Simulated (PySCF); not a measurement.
**From orbital energies to the Hartree-Fock energy**

System: HBCl, charge +1, singlet, at a GFN2-xTB geometry (a state made from the parent by changing its charge). Level: HF/6-31G (PySCF). Sums are taken with unrounded values, so a last digit can differ.

Occupied orbital energies (Eh, each doubly occupied): -105.16662, -10.91471, -8.38273, -8.37749, -8.37749, -8.04953, -1.51712, -0.97785, -0.90698, -0.82252, -0.82252. One-electron energy -730.85034 Eh, nuclear repulsion 35.36636 Eh.

### Question
Work out the total energy, and say why twice the sum of orbital energies isn't the electronic energy.

### Answer
Twice the sum of the occupied levels is -308.63108 Eh. It holds the one-electron energy once and the electron-electron energy twice, since each pair is counted from both sides: 2Σε = E1 + 2 E2. So E2 = (-308.63108 - (-730.85034))/2 = 211.10963 Eh, and E = E1 + E2 + E_nuc = -484.37434 Eh. PySCF's converged energy is -484.37435 Eh.
